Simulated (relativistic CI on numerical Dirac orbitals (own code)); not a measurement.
# Line list: Electric-dipole lines, Hs105+

Computed by Dirac-Coulomb-Breit CI, orbitals from a KLI potential per configuration, model QED, unscaled Slater integrals (own radial code, finite nucleus).

Configurations in the expansion (outside the closed core 1s2): 2s, 2p, 3s, 3p, 3d, 4s, 4p, 4d, 4f, 5s, 5p, 5d, 5f, 5g. Levels of other configurations are missing.

| λ vac (nm) | Lower | Upper | A (s⁻¹) | log gf | S velocity/length |
| --- | --- | --- | --- | --- | --- |
| 0.03156 | 2p ²P°1/2 [2] | 4d ²D3/2 [12] | 3.35e+15 | -0.70 | 0.99 |
| 0.03699 | 2p ²P°3/2 [3] | 5d ²D5/2 [21] | 1.20e+15 | -0.83 | 1.00 |
| 0.03906 | 2s ²S1/2 [1] | 3p ²P°3/2 [6] | 1.51e+15 | -0.86 | 0.99 |
| 0.03947 | 2p ²P°1/2 [2] | 3d ²D3/2 [7] | 8.62e+15 | -0.09 | 1.00 |
| 0.04132 | 2p ²P°3/2 [3] | 4d ²D5/2 [14] | 2.61e+15 | -0.40 | 1.00 |
| 0.04293 | 2s ²S1/2 [1] | 3p ²P°1/2 [5] | 4.92e+15 | -0.57 | 1.00 |
| 0.05511 | 2p ²P°3/2 [3] | 3d ²D5/2 [8] | 7.95e+15 | 0.34 | 1.00 |
| 0.05670 | 2p ²P°3/2 [3] | 3d ²D3/2 [7] | 1.30e+15 | -0.60 | 1.00 |
| 0.06550 | 2p ²P°3/2 [3] | 3s ²S1/2 [4] | 1.94e+15 | -0.60 | 1.01 |
| 0.10633 | 3p ²P°3/2 [6] | 5d ²D5/2 [21] | 4.41e+14 | -0.35 | 1.00 |
| 0.10639 | 3d ²D3/2 [7] | 5f ²F°5/2 [20] | 6.06e+14 | -0.21 | 1.00 |
| 0.11182 | 3d ²D5/2 [8] | 5f ²F°7/2 [23] | 5.75e+14 | -0.06 | 1.00 |
| 0.11554 | 3p ²P°1/2 [5] | 4d ²D3/2 [12] | 5.47e+14 | -0.36 | 0.99 |
| 0.12552 | 2s ²S1/2 [1] | 2p ²P°3/2 [3] | 5.91e+14 | -0.25 | 1.02 |
| 0.12886 | 3s ²S1/2 [4] | 4p ²P°1/2 [10] | 6.16e+14 | -0.51 | 1.01 |
| 0.15225 | 3p ²P°3/2 [6] | 4d ²D5/2 [14] | 8.67e+14 | 0.26 | 1.00 |
| 0.15237 | 3d ²D3/2 [7] | 4f ²F°5/2 [13] | 1.75e+15 | 0.56 | 1.00 |
| 0.15746 | 3p ²P°3/2 [6] | 4d ²D3/2 [12] | 1.62e+14 | -0.62 | 1.00 |
| 0.16246 | 3d ²D5/2 [8] | 4f ²F°7/2 [15] | 1.73e+15 | 0.74 | 1.00 |
| 0.16518 | 3d ²D5/2 [8] | 4f ²F°5/2 [13] | 1.12e+14 | -0.56 | 1.00 |
| 0.18553 | 3d ²D3/2 [7] | 4p ²P°1/2 [10] | 1.93e+14 | -0.70 | 1.01 |
| 0.18616 | 3p ²P°3/2 [6] | 4s ²S1/2 [9] | 5.16e+14 | -0.27 | 1.01 |
| 0.25652 | 4p ²P°1/2 [10] | 5d ²D3/2 [19] | 7.84e+13 | -0.51 | 0.97 |
| 0.29064 | 4s ²S1/2 [9] | 5p ²P°1/2 [17] | 1.37e+14 | -0.46 | 1.00 |
| 0.32723 | 4p ²P°3/2 [11] | 5d ²D5/2 [21] | 1.75e+14 | 0.23 | 1.00 |
| 0.32750 | 4d ²D3/2 [12] | 5f ²F°5/2 [20] | 3.10e+14 | 0.48 | 1.00 |
| 0.33962 | 4p ²P°3/2 [11] | 5d ²D3/2 [19] | 3.49e+13 | -0.62 | 1.00 |
| 0.34621 | 4f ²F°5/2 [13] | 5g ²G7/2 [22] | 5.35e+14 | 0.89 | 1.00 |
| 0.34625 | 4d ²D5/2 [14] | 5f ²F°7/2 [23] | 3.26e+14 | 0.67 | 1.00 |
| 0.35490 | 4f ²F°7/2 [15] | 5g ²G9/2 [24] | 5.36e+14 | 1.00 | 1.00 |
| 0.36719 | 4d ²D5/2 [14] | 5p ²P°3/2 [18] | 3.56e+13 | -0.54 | 1.00 |
| 0.40623 | 4d ²D3/2 [12] | 5p ²P°1/2 [17] | 9.10e+13 | -0.35 | 1.01 |
| 0.40768 | 4p ²P°3/2 [11] | 5s ²S1/2 [16] | 1.68e+14 | -0.08 | 1.01 |
| 0.42273 | 3s ²S1/2 [4] | 3p ²P°3/2 [6] | 9.67e+13 | 0.02 | 1.01 |
| 0.43307 | 3p ²P°1/2 [5] | 3d ²D3/2 [7] | 6.39e+13 | -0.14 | 1.00 |
| 1.0238 | 4s ²S1/2 [9] | 4p ²P°3/2 [11] | 2.34e+13 | 0.17 | 1.01 |
| 1.0459 | 4p ²P°1/2 [10] | 4d ²D3/2 [12] | 1.94e+13 | 0.10 | 1.01 |
| 1.9466 | 3p ²P°3/2 [6] | 3d ²D5/2 [8] | 9.26e+11 | -0.50 | 0.95 |
| 2.0396 | 5s ²S1/2 [16] | 5p ²P°3/2 [18] | 7.57e+12 | 0.28 | 1.02 |
| 2.0811 | 5p ²P°1/2 [17] | 5d ²D3/2 [19] | 6.74e+12 | 0.24 | 1.02 |
| 4.5489 | 4p ²P°3/2 [11] | 4d ²D5/2 [14] | 3.12e+11 | -0.24 | 0.97 |
| 4.6073 | 4d ²D3/2 [12] | 4f ²F°5/2 [13] | 1.78e+11 | -0.47 | 1.00 |
| 8.8663 | 5p ²P°3/2 [18] | 5d ²D5/2 [21] | 1.16e+11 | -0.09 | 0.99 |
| 8.9850 | 5d ²D3/2 [19] | 5f ²F°5/2 [20] | 8.62e+10 | -0.20 | 1.00 |
| 19.266 | 5d ²D5/2 [21] | 5f ²F°7/2 [23] | 9.46e+09 | -0.38 | 0.99 |

Terms are leading LS components. Brackets give the number of a level in order of energy, since labels repeat. The list gives strong lines, with weight on those to low levels. Levels whose partners in the same complex of configurations lie outside the list can be far off, and so can their lines. Rates are taken at the computed energies, electric ones in the length gauge. A velocity-to-length ratio far from 1 marks an uncertain rate.

At this charge energies of transitions that change n are usually good to better than 1 %, and those within a shell (Δn = 0) to a few per cent.

Run time: the run behind this took 1.1 s (wall time) on one thread (processor not recorded).
